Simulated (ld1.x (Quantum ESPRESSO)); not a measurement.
Pseudopotential generation for Po (Z = 84): ultrasoft, PBE, fully relativistic.

Po (Z = 84), ultrasoft, made with ld1.x (Quantum ESPRESSO) 7.5 (PBE, fully relativistic). Core [Xe] 4f14, reference 5d10 6s2 6p4. Waves: 6s (bound): rcut 1.50, rcutus 1.80 bohr; 6s channel at 3.8 Ry: rcut 1.50, rcutus 1.80 bohr; 6p (bound): rcut 1.85, rcutus 2.25 bohr; 6p channel at 1.55 Ry: rcut 1.85, rcutus 2.25 bohr; 5d (bound): rcut 1.40, rcutus 1.50 bohr; 5d channel at -0.75 Ry: rcut 1.40, rcutus 1.50 bohr. Local part: all-electron potential smoothed inside 2.05 bohr (lloc = -1). Core correction: a·sin(br)/r model core inside 1.35 bohr. Augmentation charge: PSQ, inside the norm-conserving radii.

Open shells are filled in proportion to 2j + 1 (rel_dist='average').

* Cutoffs needed: 70 Ry and 110 Ry (the cutoffs (Ry, on a coarse ladder) from which the occupation-weighted sum of valence levels, in a spherical-Bessel basis at the reference potential, stays within 10 and 1 mRy of its value at 400 Ry)
* Ghost test: no extra level below or beside the all-electron valence levels (s, p1/2, p3/2, d3/2, d5/2, f tested) (spherical-Bessel basis up to 400 Ry, 20 bohr box)
* Largest excitation error: -59 meV (all-electron minus pseudo) for 5d9 6s2 6p5, out of 7 test configurations
* Lowest eigenvalue of the overlap operator: 0.47 (p1/2 channel)
* Density cutoff estimated by the generator: 226 Ry

The run behind this needed 2.7 s (wall time) on one thread (processor not recorded).
